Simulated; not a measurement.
BrFH2OSn (`[OH][SnH]([F])[Br]`). Charge 0, multiplicity 1. Sn takes the def2 core potential.

Cartesian coordinates in Å:
```
O -0.630 -0.284 -1.417
Sn 0.053 -0.252 0.394
F 1.956 -0.213 0.247
Br -0.522 1.875 1.466
H -0.433 0.511 -1.920
H -0.424 -1.637 1.231
```

Task: What are the harmonic wavenumbers in cm⁻¹ at PBE0-D4/def2-TZVP (finite differences of forces, unscaled)? (Best estimate.)

Result: Computed: 108, 136, 164, 205, 271, 533, 549, 633, 658, 873, 2020, 3883.

Task: Is this a minimum?

Result: Yes, all 12 modes are real.

Task: Give the ideal-gas thermochemistry at 298.15 K and 1 bar (rigid rotor, harmonic oscillator; point group C1, symmetry number 1).

Result: Zero-point energy 60.0 kJ/mol; H(298) − E = 79.8 kJ/mol; entropy 355.7 J/(mol·K), of which translation 177.0, rotation 118.5, vibration 60.2; G(298) − E = -26.3 kJ/mol.

Wall-clock times of runs on this molecule (6 atoms): PBE0-D4/def2-TZVP relaxation, 14 s; PBE0-D4/def2-TZVP vibrational analysis, 54 s. They ran on 4 threads of Intel Xeon Platinum 8581C. The hosts were shared with other jobs. The program was a development build.
